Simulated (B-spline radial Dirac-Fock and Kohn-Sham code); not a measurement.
**No⁶⁺: non-radiative channels of the M4 vacancy**

System: No⁶⁺, [Rn] 5f10.

Calculated with a radial atomic solver, using a relativistic independent-particle model: LDA orbitals of the hole state, radiative multipoles to third order, Auger rates from the Coulomb interaction with a continuum orbital, Dirac-Fock energies. Kinetic energies are configuration averages from the vacuum level; the two-hole energies are estimated from single-hole states.

```
transition  kinetic energy (eV)  width (meV)  share (%)
   M4-M5O6                160.0          203        4.5
   M4-N1N4               1628.2          123        2.7
   M4-N2N4               1841.1          111        2.5
   M4-N1N6               2129.0         84.7        1.9
   M4-N3N4               2259.5          201        4.5
   M4-N2N6               2338.5         75.6        1.7
   M4-N2N7               2356.8         46.7        1.0
   M4-N4N4               2583.8          191        4.3
   M4-N4N5               2657.6          368        8.2
   M4-N4N6               3089.4          241        5.4
   M4-N4N7               3105.8          279        6.2
   M4-N5N6               3160.4          296        6.6
   M4-N4O3               3455.4         51.2        1.1
   M4-N6N6               3588.6          294        6.5
   M4-N4O4               3589.7         69.8        1.6
   M4-N4O5               3606.2         79.4        1.8
   M4-N6N7               3607.7          835       18.5
   M4-N5O4               3663.0         52.5        1.2
   M4-N6O4               4092.6         38.2        0.8
   M4-N6O5               4109.6         60.0        1.3
   M4-N7O4               4112.5         35.7        0.8
   M4-N6O6               4260.7         51.3        1.1
   M4-N6O7               4263.5         79.5        1.8
   M4-N7O6               4280.7         62.0        1.4
```

The listed channels hold 87 % of the non-radiative rate. Summed by principal shells, of 4.50 eV in all: MNN 72.5 %, MNO 19.3 %, MMO 5.7 %, MOO 1.3 %, MNP 0.8 %, MMP 0.3 %.
